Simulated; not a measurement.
The numbers below are computed, except where a source is named.
Cm+, 95 electrons, occupied as [Rn] 5f7 7s2. Level of theory: scalar-relativistic Kohn-Sham, LDA (Slater exchange, VWN5 correlation), spin-polarised, spherical densities, finite nucleus; open shells are filled with parallel spins first (spin-orbit coupling, left out, can overturn this in heavy ions); Fermi nuclear charge, rms radius 5.8153 fm; hard spherical wall at 1.5 bohr (a radial shooting solver on a logarithmic mesh with Libxc functionals).

Normalised radial functions P(r) = r R(r), r in bohr:

```
   r/bohr * 6s up, o 5f down, + 7s up (the largest magnitude, 1.38, reaches the edge; | marks zero, & curves that meet)
0.0005237                             o &
0.0006765                             o &
0.0008669                             o *+
  0.00112                             o  &
 0.001435                             o  *+
 0.001854                             o  *+
 0.002395                             o   *+
 0.003069                             o   *+
 0.003964                             o   * +
  0.00508                             o   * +
 0.006562                             o   *+
 0.008408                             o  *+
  0.01086                             o *+
  0.01403                             &
  0.01798                          +* o
  0.02322                       +*    o
  0.02976                     + *     o
  0.03844                     + *     o
  0.04966                         +*  |o
  0.06364                             | &
  0.08221                             |  o   * +
   0.1053                             |     o  * +
   0.1361                             |   *+   o
   0.1758                     + *     |           o
   0.2253             +  *            |            o
    0.291                     *+      |         o
   0.3729                             |  o   *     +
   0.4817                      o      |                 * +
   0.6172            o              + |          *
   0.7973    +o             *         |
     1.03  *   o                      |+
     1.32            *     o          |                       +
```

6s up: eigenvalue 124.09 eV, 5 radial nodes at r = 0.0142, 0.0591, 0.152, 0.334, 0.712 bohr, <r> = 0.946 bohr, 90 % of the charge inside 1.26 bohr. 5f down (empty): eigenvalue 147.56 eV, 1 radial node at r = 0.408 bohr, <r> = 0.866 bohr, 90 % of the charge inside 1.19 bohr. 7s up: eigenvalue 544.04 eV, 6 radial nodes at r = 0.0142, 0.0589, 0.150, 0.318, 0.609, 1.03 bohr, <r> = 0.901 bohr, 90 % of the charge inside 1.33 bohr.

The run behind this took 0.28 s of wall time on one thread (processor not recorded).
